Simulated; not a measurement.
Reactions of Cl$_{3}$GeH$_{3}$Si (`[SiH3][Ge]([Cl])([Cl])[Cl]`).

Program: an electronic-structure code. Geometries: PBE0-D4/def2-TZVP. ΔE: electronic, gas phase. CCSD(T)/CBS is the MP2 limit (def2-TZVPP, def2-QZVPP) plus CCSD(T) − MP2 in def2-TZVPP, frozen cores. This one scheme is used for every species. Double bonds are as drawn, so ΔE can hold a change between cis and trans. For Ge, Se outer-core shells are correlated without core-valence functions, which leaves a few kJ/mol of doubt a bond. Scalar relativity is left out up to krypton. One conformer a species, not always the lowest.

Question: Order these by ΔE at CCSD(T)/CBS, lowest first. (Estimate.)
A. `[SiH3][Ge]([Cl])([Cl])[Cl]` + `B/C=C/O` → `B/C=C/O[SiH3]` + `[Cl][GeH]([Cl])[Cl]`
B. `[SiH3][Ge]([Cl])([Cl])[Cl]` + `CO[SiH2]Cl` → germanium tetrachloride + `CO[SiH2][SiH3]`
C. `[SiH3][Ge]([Cl])([Cl])[Cl]` + H₂ → `[Cl][GeH]([Cl])[Cl]` + SiH₄
D. `[SiH3][Ge]([Cl])([Cl])[Cl]` + `CS[Si]O` → `CS[Si]O[SiH3]` + `[Cl][GeH]([Cl])[Cl]`
E. `[SiH3][Ge]([Cl])([Cl])[Cl]` + `O[SiH](O)[SiH3]` → `O[SiH]([SiH3])O[SiH3]` + `[Cl][GeH]([Cl])[Cl]`
F. `[SiH3][Ge]([Cl])([Cl])[Cl]` + `[F][Al]([F])[SeH]` → `[F][Al]([F])[SiH3]` + `[Cl][Ge]([Cl])([Cl])[SeH]`

Answer: E (-71.4 kJ/mol), D (-61.9 kJ/mol), A (-42.2 kJ/mol), C (+9.8 kJ/mol), F (+77.2 kJ/mol), B (+86.1 kJ/mol).

Largest T1 diagnostic: 0.014, for `CS[Si]O[SiH3]`.

Wall times of runs on species here (2 to 13 atoms): PBE0-D4/def2-TZVPP single point (16 runs), 0.05 to 10 s each on 2 to 4 threads; PBE0-D4/def2-TZVP vibrational analysis (13 runs), 0.15 s to 3 min each on 2 to 4 threads, plus one NVIDIA H100 GPU for 2 of the runs. They ran on various AMD EPYC, Arm Neoverse and Intel Xeon processors (where recorded). Some hosts and some GPUs were shared with other jobs. The program was a development build.
